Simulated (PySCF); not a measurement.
Isomers of C4H10O2Si2, one GFN2-xTB conformer each. Single-point energies are computed at PBE0/pcSseg-1 (PySCF, gas phase, no added dispersion term), electronic only.

```tsv
SMILES	GFN2-xTB relative energy (kcal/mol)
C=C[Si@](O)(C=O)[SiH2]C	95.5
CC(=O)[Si@@H]1C[C@H]1O[SiH3]	77.6
C=C[Si@@H](O)C(=C)O[SiH3]	41.3
C#CCCO[SiH2]O[SiH3]	0.0
```

Conformers: `[CH2:1]=[CH:2][Si@:3]([OH:4])([CH:5]=[O:6])[SiH2:7][CH3:8]` with C1–C2–Si3–O4 -14°, C2–Si3–O4–H -97°, C2–Si3–C5–O6 121°, C2–Si3–Si7–C8 -59°; `[CH3:1][C:2](=[O:3])[Si@@H:4]1[CH2:5][C@H:6]1[O:7][SiH3:8]` with C1–C2–Si4–C5 25°, C5–C6–O7–Si8 164°; `[CH2:1]=[CH:2][Si@@H:3]([OH:4])[C:5](=[CH2:6])[O:7][SiH3:8]` with C1–C2–Si3–O4 0°, C2–Si3–O4–H 111°, C2–Si3–C5–C6 70°, Si3–C5–O7–Si8 177°; `[CH:1]#[C:2][CH2:3][CH2:4][O:5][SiH2:6][O:7][SiH3:8]` with C2–C3–C4–O5 68°, C3–C4–O5–Si6 -111°, C4–O5–Si6–O7 171°, O5–Si6–O7–Si8 -47°.

What does PBE0/pcSseg-1 give for the same structures?

| SMILES | PBE0/pcSseg-1 E (Eh) | PBE0/pcSseg-1 (kcal/mol) | GFN2-xTB (kcal/mol) | point group |
| --- | --- | --- | --- | --- |
| C#CCCO[SiH2]O[SiH3] | -887.24495 | 0.0 | 0.0 | C1 |
| C=C[Si@@H](O)C(=C)O[SiH3] | -887.23841 | 4.1 | 41.3 | C1 |
| C=C[Si@](O)(C=O)[SiH2]C | -887.23433 | 6.7 | 95.5 | C1 |
| CC(=O)[Si@@H]1C[C@H]1O[SiH3] | -887.18632 | 36.8 | 77.6 | C1 |

Both levels put the same isomer lowest; measured from each level's own lowest isomer, the values differ by up to 88.8 kcal/mol (C=C[Si@](O)(C=O)[SiH2]C: 95.5 against 6.7). As drawn, the lowest has a C≡C bond, which the highest lacks; the highest has a three-membered ring, a C=O bond and an Si–C bond, which the lowest lacks.

Which frontier levels, dipoles and rotational constants go with these structures?

```tsv
SMILES	HOMO (eV, PBE0/pcSseg-1)	LUMO (eV)	dipole (D)	A, B, C (MHz)
C#CCCO[SiH2]O[SiH3]	-7.69	0.50	1.45	2242, 711.5, 645.5
C=C[Si@@H](O)C(=C)O[SiH3]	-7.17	-0.38	1.95	2411, 751.5, 703.9
C=C[Si@](O)(C=O)[SiH2]C	-6.80	-1.59	2.20	1572, 1031, 769.6
CC(=O)[Si@@H]1C[C@H]1O[SiH3]	-6.62	-1.36	2.43	2812, 658.0, 617.6
```

Run times: 4 timed runs behind this (PBE0/pcSseg-1 NMR shielding; inputs of 18 atoms) needed 42 to 83 s of wall time each, on one thread of Arm Neoverse N1 or Arm Neoverse V1. The hosts were shared, so the times are rough.
